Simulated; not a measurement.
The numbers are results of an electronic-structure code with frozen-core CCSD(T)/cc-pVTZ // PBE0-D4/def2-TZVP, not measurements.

Input:
```yaml
crystal:
  periodic: [false, false, false]
  atoms:
    - { symbol: C, position_ang: [-1.053947, -0.250043, -0.051348] }
    - { symbol: N, position_ang: [-0.088049, -0.37641, 1.04956] }
    - { symbol: Si, position_ang: [1.167233, 0.276888, 0.056836] }
    - { symbol: N, position_ang: [-0.150405, 0.319773, -1.061238] }
    - { symbol: H, position_ang: [-1.470459, -1.218779, -0.359045] }
    - { symbol: H, position_ang: [-1.886755, 0.422348, 0.195499] }
    - { symbol: H, position_ang: [-0.104918, -1.215865, 1.602117] }
    - { symbol: H, position_ang: [1.76035, 1.582161, 0.47073] }
    - { symbol: H, position_ang: [2.317723, -0.614724, -0.272131] }
    - { symbol: H, position_ang: [-0.490773, 1.074649, -1.63098] }
basis:
  gaussian: { orbitals: cc-pVTZ }
correlation:
  method: ccsd_t
```

Output:

```
Functional definition: HF
1196 factors; integrals over basis functions are off by at most 1.0e-3 eV
mean field evaluation 1: about -11949.0637 eV, gradient 4.1e1 eV
mean field evaluation 2: about -11949.3151 eV, gradient 4.1e1 eV
mean field evaluation 4: about -11953.0199 eV, gradient 3.6e0 eV
mean field evaluation 8: about -11953.0648 eV, gradient 1.3e-1 eV
mean field evaluation 16: about -11951.7531 eV, gradient 2.2e1 eV
mean field -11953.06490058 eV, -439.2670330179 hartree, gradient 2.8e-6 eV, S^2 0.000000; 0 other end points of the search recorded, 0 dependent functions left out
8 core orbitals not correlated
reference -11953.06490058 eV, -439.2670330179 hartree; 12, 12 occupied and 188, 188 virtual orbitals, 1196 factors
second order -19.24066509 eV of doubles, -0.00000000 eV of singles
cycle   1  -19.58351375 eV  change   -3.4e-1 eV  update   8.8e-2
cycle   2  -20.07186447 eV  change   -4.9e-1 eV  update   2.5e-2
cycle   3  -20.15282995 eV  change   -8.1e-2 eV  update   1.1e-2
cycle   4  -20.14433993 eV  change    8.5e-3 eV  update   2.5e-3
cycle   5  -20.14500034 eV  change   -6.6e-4 eV  update   1.2e-3
cycle   6  -20.14534953 eV  change   -3.5e-4 eV  update   3.3e-4
cycle   7  -20.14514087 eV  change    2.1e-4 eV  update   1.3e-4
cycle   8  -20.14512480 eV  change    1.6e-5 eV  update   4.0e-5
cycle   9  -20.14513169 eV  change   -6.9e-6 eV  update   1.3e-5
perturbative correction -0.80960318 eV, -0.0297523679 hartree
Total energy: -11974.01963545 eV, -440.0371053208 hartree
```

Cost: very roughly 2.8 core-minutes.
